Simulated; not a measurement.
C4H10Si2, SMILES [SiH3]/C=C/[SiH2]C=C.

Coordinates come from a B3LYP-D3(BJ)/def2-SVP optimisation. The structure was generated by enumeration; whether it is a known compound was not checked. Other conformers were not sampled.

Two levels are set side by side: PBE/def2-SVPD and PBE0/def2-SVPD. Energy differences of separate SCF runs at the same geometry; the states with an electron removed or added have multiplicity 2 and 2. Differences are taken from unrounded values.

```tsv
quantity	PBE0
vertical ionisation energy (eV)	9.47
vertical singlet–triplet gap (eV)	3.90
```

### Question
What does PBE give, and how far is it from PBE0? (An estimate is asked for; the answer gives what the named calculation found.)

### Answer

```json
[
 {"quantity": "vertical ionisation energy (eV)", "PBE": "9.14", "PBE minus PBE0": "-0.34"},
 {"quantity": "vertical singlet–triplet gap (eV)", "PBE": "4.01", "PBE minus PBE0": "0.11"}
]
```
